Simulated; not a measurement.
All-electron atom: Pu29+ in [Kr] 4d10 4f14 5s2 5p3. All-electron calculation, non-relativistic Kohn-Sham, PBE, spin-polarised, spherical densities, point nucleus; open shells are filled with parallel spins first (spin-orbit coupling, left out, can overturn this in heavy ions); relativity is left out, which matters for an element this heavy. Program: a radial shooting solver on a logarithmic mesh with Libxc functionals.

X-ray form factor f0, the Fourier transform of the density (f0(0) = 65):

| sin(theta)/lambda (1/angstrom) | f0 (electrons) |
|---|---|
| 0.05 | 64.868 |
| 0.1 | 64.475 |
| 0.15 | 63.830 |
| 0.2 | 62.947 |
| 0.25 | 61.848 |
| 0.3 | 60.554 |
| 0.4 | 57.493 |
| 0.5 | 53.990 |
| 0.6 | 50.264 |
| 0.8 | 42.837 |
| 1 | 36.141 |
| 1.25 | 29.228 |
| 1.5 | 23.881 |
| 2 | 17.082 |

The run behind this needed 0.22 s (wall time) on one thread (processor not recorded).
